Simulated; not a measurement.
Reactions of CH$_{8}$B$_{2}$OSi (`BC[SiH2]BO`).

Gas-phase electronic energies from the program, PBE0-D4/def2-TZVP geometries. CCSD(T)/CBS adds triple-zeta CCSD(T) − MP2 to the extrapolated MP2 energy (def2 sets, frozen cores). This one scheme is used for every species. DFT in def2-TZVPP. Scalar relativity is left out up to krypton. Each species was taken in one conformer, which may not be the lowest.

```csv
reaction,ωB97M-V (kJ/mol),HF/CBS(def2) (kJ/mol),CCSD/CBS(def2) (kJ/mol),PBE0-D4 (kJ/mol),CCSD(T)/CBS(def2) (kJ/mol)
`BC[SiH2]BO` + `CC1=CS1` → `BC1=C(C)S1` + `C[SiH2]BO`,-48,-55,-45,-59,-50
`BC[SiH2]BO` + `CC(=N)S` → `CC(=N)SBO` + `BC[SiH3]`,-91,-101,-90,-87,-91
`BC[SiH2]BO` + `N[SiH3]` → `BN[SiH3]` + `C[SiH2]BO`,-118,-133,-120,-114,-119
`BC[SiH2]BO` + `C[NH][ZnH]` → `B[N](C)[ZnH]` + `C[SiH2]BO`,-140,-149,-141,-137,-141
`BC[SiH2]BO` + H₂O → `OBO` + `BC[SiH3]`,-166,-195,-162,-154,-158
`BC[SiH2]BO` + `C#CC` → `CC#CBO` + `BC[SiH3]`,-76,-97,-76,-72,-74
`BC[SiH2]BO` + `C[SiH2]O` → `BO[SiH2]C` + `C[SiH2]BO`,-119,-145,-122,-112,-119
`BC[SiH2]BO` + `OCO` → `BOCO` + `C[SiH2]BO`,-117,-138,-119,-110,-117
`BC[SiH2]BO` + `F[SiH3]` → `OB[SiH2][SiH2]F` + `BC`,12,10,10,1,11
`BC[SiH2]BO` + `CCO` → `OB[SiH3]` + `BCC(C)O`,45,28,41,50,43
```

Largest T1 diagnostic: 0.018, for `BC1=C(C)S1`.

Wall-clock times of runs on species here (3 to 14 atoms): PBE0-D4/def2-TZVPP single point (25 runs), 0.2 to 5.5 s each; PBE0-D4/def2-TZVP vibrational analysis (18 runs), 0.8 s to 3.8 min each. They ran on 2 to 4 threads of various AMD EPYC, Arm Neoverse and Intel Xeon processors (where recorded). Some hosts were shared, so the times are rough. The program was a development build.
